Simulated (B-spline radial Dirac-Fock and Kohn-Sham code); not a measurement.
**Auger decay of the N3 hole in Rn⁴⁺**

System: the Rn⁴⁺ ion, [Xe] 4f14 5d10 6s2 6p2.

The computed values come from a radial atomic solver: independent-particle radiative and Coulomb Auger rates from relativistic LDA hole-state orbitals, with Dirac-Fock energies. Kinetic energies are configuration averages from the vacuum level; the two-hole energies are estimated from single-hole states.

```
transition  kinetic energy (eV)  width (meV)  share (%)
   N3-N5O2                22.47         1110       13.5
   N3-N4O3                27.31          478        5.8
   N3-N5O3                56.78         1310       15.9
   N3-N4O4                110.7          149        1.8
   N3-N4O5                115.2          240        2.9
   N3-N5O4                139.6         1050       12.8
   N3-N5O5                144.8         1260       15.3
   N3-N5P1                180.4          187        2.3
   N3-N5P2                195.1         57.6        0.7
   N3-N5P3                200.8         67.7        0.8
   N3-N6N7                254.0         82.3        1.0
   N3-N7N7                261.7         45.7        0.6
   N3-N6O1                273.3         72.8        0.9
   N3-N7O1                280.2          165        2.0
   N3-N7O2                335.2          139        1.7
   N3-N6O3                362.5          475        5.8
   N3-N7O3                369.4          579        7.0
   N3-O1O3                381.3         40.9        0.5
   N3-O2O3                434.2         45.2        0.5
   N3-N6O5                450.3         75.1        0.9
   N3-N7O5                457.3         95.5        1.2
   N3-O3O3                467.0         58.7        0.7
   N3-O3O4                549.0         64.0        0.8
   N3-O3O5                554.7         86.1        1.0
```

Coster-Kronig rates are the weakest part of this model and often come out 1.5 to 2.5 times too large. The listed channels hold 96 % of the non-radiative rate. Summed by principal shells, of 8.23 eV in all: NNO 88.4 %, NNP 5.6 %, NOO 4.0 %, NNN 1.6 %, NOP 0.4 %.
